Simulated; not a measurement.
Results of a calculation; reference values are marked as such.
Species: Ds I. Configuration: [Rn] 5f14 6d9 7s1 (a chosen configuration; the ground configuration is not known). Code: a radial shooting solver on a logarithmic mesh with Libxc functionals. Model: scalar-relativistic Kohn-Sham, MS2 meta-GGA, spin-polarised, spherical densities, finite nucleus; open shells are filled with parallel spins first (spin-orbit coupling, left out, can overturn this in heavy ions); meta-GGA in the generalised Kohn-Sham scheme; Fermi nuclear charge, rms radius 6.05 fm (estimated from 0.836 A^(1/3) + 0.57 fm).

Unscreened Slater integrals over Kohn-Sham orbitals (eV). They are taken over the spin-up orbitals.

F0(6d,6d): 12.759
F2(6d,6d): 6.5945
F4(6d,6d): 4.3451
F0(6d,7s): 10.471
G2(6d,7s): 3.8435
F0(6d,6p): 15.137
F2(6d,6p): 7.0950
G1(6d,6p): 7.7594
G3(6d,6p): 4.8583
F0(6d,5f): 16.349
F2(6d,5f): 4.5503
F4(6d,5f): 2.2109
G1(6d,5f): 1.5494
G3(6d,5f): 1.3671
G5(6d,5f): 1.0953
F0(7s,7s): 9.3166
F0(7s,6p): 11.472
G1(7s,6p): 1.2134
F0(7s,5f): 11.984
G3(7s,5f): 0.45814
F0(6p,6p): 19.866
F2(6p,6p): 10.884
F0(6p,5f): 23.311
F2(6p,5f): 9.4360
G2(6p,5f): 4.6579
G4(6p,5f): 3.6852
F0(5f,5f): 32.658
F2(5f,5f): 16.617
F4(5f,5f): 11.064
F6(5f,5f): 8.2164

Derived for the open shells (J is the average intra-shell exchange parameter used in DFT+U). 6d: Racah B = F2/49 - 5 F4/441 = 0.08532 eV, C = 35 F4/441 = 0.3448 eV, C/B = 4.04, F4/F2 = 0.659, J = (F2 + F4)/14 = 0.7814 eV.

Timing: the calculation behind this took 0.43 s of wall time on one thread (processor not recorded).
